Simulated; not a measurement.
Computed with an electronic-structure code on PBE0-D4/def2-TZVP structures; ΔE is electronic, products minus reactants. CCSD(T)/CBS is the MP2 limit (def2-TZVPP, def2-QZVPP) plus CCSD(T) − MP2 in def2-TZVPP, frozen cores. Functionals use def2-TZVPP. B3LYP here is the variant with VWN-RPA as its local correlation; programs differ in this. HSE06 is defined as in plane-wave codes. Elements past krypton have def2 core potentials. For Sn outer-core shells are correlated without core-valence functions, which leaves a few kJ/mol of doubt a bond. Each species was taken in one conformer, which may not be the lowest.

`CO[Si]([SiH3])(Cl)Cl` + `[OH][Sn][OH]` → `[OH][Sn][O][SiH3]` + `CO[SiH](Cl)Cl`  (cleavage of the Si–Si bond)

| level | ΔE (kJ/mol) |
| --- | --- |
| B3LYP-D4 | -103.6 |
| HSE06-D4 | -88.5 |
| PBE | -80.5 |
| revPBE | -79.5 |
| r2SCANh | -101.2 |
| r2SCAN0 | -104.2 |
| CCSD/def2-SVP | -113.8 |
| HF/def2-TZVPP | -135.2 |

Question: What does CCSD(T)/CBS give? (Best estimate.)

Answer: the program gave: -106.3 kJ/mol. The listed levels differ from it by 2.7, 17.8, 25.8, 26.8, 5.1, 2.1, -7.5, -28.9 kJ/mol.

Largest T1 diagnostic among the species: 0.018.

Leaving LDA and LC-ωPBE aside and taking each functional with its dispersion term where it has one, the values, not all of them listed here, spread over 38.6 kJ/mol, from BHLYP-D4 to revPBE-D4. From BLYP to BHLYP (50 % exact exchange), in def2-TZVPP and without D4, ΔE moves by −20.2 kJ/mol.

CCSD(T)/CBS has its own doubt, a few kJ/mol and more with outer-core shells, so smaller differences from it don't rank the levels.

Wall-clock times of runs on species here (5 to 12 atoms): HSE06-D4/def2-TZVPP single point, 1.6 s on 2 threads; BHLYP-D4/def2-TZVPP single point (4 runs), 1.4 to 18 s each on 2 to 4 threads; LC-wPBE/def2-TZVPP single point (2 runs), 1.6 to 14 s each on 2 to 4 threads; PBE0-D4/def2-TZVP vibrational analysis (3 runs), 38 s to 2.3 min each on 2 to 4 threads. They ran on Arm Neoverse V1 or Arm Neoverse V2 (where recorded). Some hosts were shared, and the program was a development build.
